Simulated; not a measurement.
`C[Se]BCF` + `[NH2][Al]([F])[Cl]` → `NBCF` + `C[Se][Al]([F])[Cl]`  (redistribution)

Program: an electronic-structure code. Geometries: PBE0-D4/def2-TZVP. ΔE: electronic, gas phase. CBS: MP2 limit from def2 TZ/QZ plus the TZ coupled-cluster correction, frozen cores. DFT in def2-TZVPP. B3LYP here is the variant with VWN-RPA as its local correlation; programs differ in this. For Se outer-core shells are correlated without core-valence functions, which leaves a few kJ/mol of doubt a bond. Scalar relativity is left out up to krypton. One conformer a species, not always the lowest.

**Question.** Is it downhill or uphill in electronic energy at CCSD(T)/CBS, and by how much? (Best estimate.)

**Answer.** The calculation gave: Downhill: ΔE = -79.9 kJ/mol.

**Question.** What do these levels give: r2SCAN-D4, B3LYP-D4, ωB97M-V, r2SCAN, PBE0, B3LYP, HF/def2-TZVPP, SCS-MP2/def2-TZVPP, CCSD/def2-TZVPP, MP2/def2-QZVPP, HF/CBS(def2), CCSD/CBS(def2)? (An estimate is asked.)

**Answer.** The calculation gave: r2SCAN-D4 -82.0, B3LYP-D4 -85.6, ωB97M-V -85.7, r2SCAN -81.8, PBE0 -85.5, B3LYP -83.8, HF/def2-TZVPP -86.6, SCS-MP2/def2-TZVPP -77.7, CCSD/def2-TZVPP -78.3, MP2/def2-QZVPP -78.4, HF/CBS(def2) -86.1, CCSD/CBS(def2) -80.4 kJ/mol.

Largest T1 diagnostic among the species: 0.012.

In def2-TZVPP, CCSD(T) changes the Hartree–Fock value by +8.8 kJ/mol (the triples alone add +0.5 kJ/mol) and MP2 changes it by +9.3 kJ/mol.

Wall times of runs on species here (6 to 11 atoms): PBE0-D4/def2-TZVPP single point (4 runs), 2.1 to 3.7 s each; B97M-V/def2-TZVPP single point (3 runs), 7 to 9 s each; MP2/def2-QZVPP single point (4 runs), 9 to 27 s each; PBE0-D4/def2-TZVP vibrational analysis (3 runs), 56 s to 2.3 min each. They ran on 2 to 4 threads of Arm Neoverse V1 (where recorded). Some hosts were shared, and the program was a development build.
